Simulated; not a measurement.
Values are calculated unless marked as measured or tabulated.
Neutral manganese, 25 electrons, occupied as [Ar] 3d5 4s2 (the NIST ground configuration). Level of theory: scalar-relativistic Kohn-Sham, r2SCAN, spin-polarised, spherical densities, finite nucleus; open shells are filled with parallel spins first; meta-GGA in the generalised Kohn-Sham scheme; Fermi nuclear charge, rms radius 3.7057 fm (a radial shooting solver on a logarithmic mesh with Libxc functionals).

Radial electron density D(r) = 4 pi r^2 rho(r):

```
   r/bohr * D(r) (the largest magnitude, 32.8, reaches the edge; | marks zero)
 0.007949 |         *
  0.01043 |              *
   0.0137 |                     *
  0.01812 |                              *
  0.02379 |                                       *
  0.03122 |                                              *
  0.04098 |                                                 *
  0.05422 |                                               *
  0.07117 |                                         *
  0.09342 |                                      *
   0.1236 |                                          *
   0.1622 |                                                    *
    0.213 |                                                      *
   0.2818 |                                         *
   0.3698 |                        *
   0.4855 |                  *
   0.6423 |                       *
   0.8431 |                       *
    1.107 |               *
    1.464 |      *
    1.922 |  *
    2.523 | *
    3.338 |*
    4.381 |*
    5.751 *
    7.609 *
    9.987 *
```

D(r) has 3 maxima, at r = 0.0423, 0.195, 0.730 bohr, and minima at 0.0934, 0.466 bohr, inside which lie 2.12, 10.58 electrons.

Timing: the run behind this took 0.17 s (wall time) on one thread (processor not recorded).
